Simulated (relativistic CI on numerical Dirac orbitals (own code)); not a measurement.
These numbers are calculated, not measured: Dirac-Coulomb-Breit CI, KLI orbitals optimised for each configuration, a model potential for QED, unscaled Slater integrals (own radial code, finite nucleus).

Configuration list (outside the closed core [Ne]): 3s2, 3s.3p, 3p2, 3s.3d, 3d2, 3p.3d, 3p.4s, 3d.4s, 3s.4s, 3s.4p, 3s.4d, 3s.4f, 3s.5s, 3s.5p, 4s2, 3s.5d, 3s.5f, 3s.5g, 3s.6s, 3s.6p, 3s.6d. Levels of other configurations are missing.

At this charge energies of transitions that change n are usually good to better than 1 %, and those within a shell (Δn = 0) to a few per cent.

Outline of the computed level scheme of Cm LXXXV. Lowest level of each configuration: 3s2 1S_0 at 0.00 eV; 3s.3p 3P°_0 at 218.00 eV; 3p2 3P_0 at 515.46 eV; 3s.3d 3D_1 at 1840.86 eV; 3p.3d 3F°_2 at 2073.12 eV; 3d2 3F_2 at 3702.02 eV; 3s.4s 3S_1 at 6172.66 eV; 3s.4p 3P°_0 at 6284.79 eV; 3p.4s 3P°_0 at 6429.03 eV.

Some strong electric-dipole decays among the lowest 43 levels: 3s.4s 1S_0 → 3s.3p 1P°_1 (2.1e+14 s⁻¹); 3p.4s 3P°_0 → 3p2 3P_1 (2.0e+14 s⁻¹); 3s.4s 3S_1 → 3s.3p 3P°_2 (1.7e+14 s⁻¹); 3s.4p 3P°_1 → 3s2 1S_0 (1.5e+14 s⁻¹); 3p.4s 3P°_1 → 3p2 1D_2 (1.1e+14 s⁻¹); 3s.4p 1P°_1 → 3s2 1S_0 (1.0e+14 s⁻¹); 3p.4s 3P°_1 → 3s.3d 3D_2 (5.3e+13 s⁻¹); 3s.4s 1S_0 → 3s.3p 3P°_1 (5.1e+13 s⁻¹).

LS names give the leading component of a level, which can be under half, so a name can repeat, a term be missing and a line seem to break the LS rules.

The run behind this took 1.3 s of wall time on one thread (processor not recorded).
